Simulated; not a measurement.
Reactions of C2H10BNSi, SMILES `BCN[SiH2]C`.

Calculated with an electronic-structure code (gas phase, PBE0-D4/def2-TZVP geometries, no zero-point term in ΔE). CBS: MP2 limit from def2 TZ/QZ plus the TZ coupled-cluster correction, frozen cores. This one scheme is used for every species, atoms too. Functionals use def2-TZVPP. No spin–orbit coupling; open shells (•) take unrestricted orbitals. Spin–orbit coupling would lower the free atoms: a little for B, C, Si. Elements past krypton have def2 core potentials. For Ge, Sb, Se outer-core shells are correlated without core-valence functions, so the limit isn't a true one: a few kJ/mol of doubt a bond, and 10 to 20 or more in all where bonds break to atoms. Scalar relativity is left out up to krypton. Each species was taken in one conformer, which may not be the lowest.

```tsv
reaction	r2SCAN-D4 (kJ/mol)	PBE0-D4 (kJ/mol)	MP2/CBS(def2) (kJ/mol)	HF/CBS(def2) (kJ/mol)
`BCN[SiH2]C` → `BN[SiH2]C` + `[CH2]` (triplet)	234	257	264	112
`BCN[SiH2]C` → B• + 2 C• + 10 H• + N• + Si•	5357	5358	5375	4035
`BCN[SiH2]C` + H₂ → `BCN[SiH3]` + CH₄	-20	-22	-17	-46
`BCN[SiH2]C` → `CBN[SiH2]C`	-228	-223	-230	-215
`BCN[SiH2]C` + H–F → `C[SiH2]NCF` + BH₃	48	55	64	27
`BCN[SiH2]C` + `[F][GeH2][SH]` → `BC[S][GeH2][F]` + `C[SiH2]N`	-28	-26	-36	-24
`BCN[SiH2]C` → `BN(C)[SiH2]C`	-145	-143	-150	-137
`BCN[SiH2]C` + `[NH2][SbH][OH]` → `C[O][SbH][NH2]` + `BCN[SiH3]`	97	96	103	84
`BCN[SiH2]C` + `[SiH3][SeH]` → `C[Se][SiH3]` + `BCN[SiH3]`	55	53	51	49
`BCN[SiH2]C` → `CCBN[SiH3]`	-166	-165	-170	-167
```

(1) Give the CCSD(T)/CBS values in the same order. (An estimate is asked.)

Largest T1 diagnostic: 0.014, for `[NH2][SbH][OH]`.

Answers

(1) The program gave: 254, 5343, -22, -226, 56, -31, -148, 98, 52, -169 kJ/mol.

Wall-clock times of runs on species here (2 to 15 atoms): PBE0-D4/def2-TZVPP single point (19 runs), 0.05 to 7 s each on 2 to 4 threads; CCSD(T)/def2-TZVPP single point (19 runs), 0.1 s to 18 min each on 2 to 4 threads, plus one NVIDIA H100 GPU for one of the runs. They ran on various AMD EPYC, Arm Neoverse and Intel Xeon processors (where recorded). Some hosts and some GPUs were shared, and the program was a development build.
